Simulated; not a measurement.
Calculated with an electronic-structure code (gas phase, PBE0-D4/def2-TZVP geometries, no zero-point term in ΔE). CBS: MP2 limit from def2 TZ/QZ plus the TZ coupled-cluster correction, frozen cores. Functionals use def2-TZVPP. B3LYP here is the variant with VWN-RPA as its local correlation; programs differ in this. For Ge outer-core shells are correlated without core-valence functions, which leaves a few kJ/mol of doubt a bond. Scalar relativity is left out up to krypton. Each species was taken in one conformer, which may not be the lowest.

Consider the redistribution: `BN[SiH2]F` + `C[CH2][GeH2][SiH3]` → `F[SiH2][GeH2][SiH3]` + `BNCC`.

```tsv
level	ΔE (kJ/mol)	difference from CCSD(T)/CBS
r2SCAN-D4	79.8	-9.9
PBE0-D4	73.3	-16.4
B3LYP-D4	80.1	-9.6
ωB97X-V	82.5	-7.2
ωB97M-V	87.1	-2.6
PBE	64.3	-25.4
r2SCAN	79.4	-10.3
B3LYP	77.1	-12.6
HF/def2-TZVPP	94.8	5.1
MP2/def2-TZVPP	99.3	9.6
SCS-MP2/def2-TZVPP	97.1	7.4
HF/def2-QZVPP	95.1	5.4
MP2/def2-QZVPP	99.1	9.4
SCS-MP2/def2-QZVPP	97.2	7.5
HF/CBS(def2)	95.1	5.4
CCSD/CBS(def2)	90.5	0.8
CCSD(T)/CBS	89.7	0
```

Largest T1 diagnostic among the species: 0.012.

From PBE to PBE0 (25 % exact exchange), in def2-TZVPP and without D4, ΔE moves by +7.4 kJ/mol.

CCSD(T)/CBS has its own doubt, a few kJ/mol and more with outer-core shells, so smaller differences from it don't rank the levels.

Wall-clock times of runs on species here: PBE0-D4/def2-TZVP vibrational analysis (2 runs), 92 s to 2.9 min each. They ran on 2 threads of Arm Neoverse V2 (where recorded). Some shared hosts; development build.
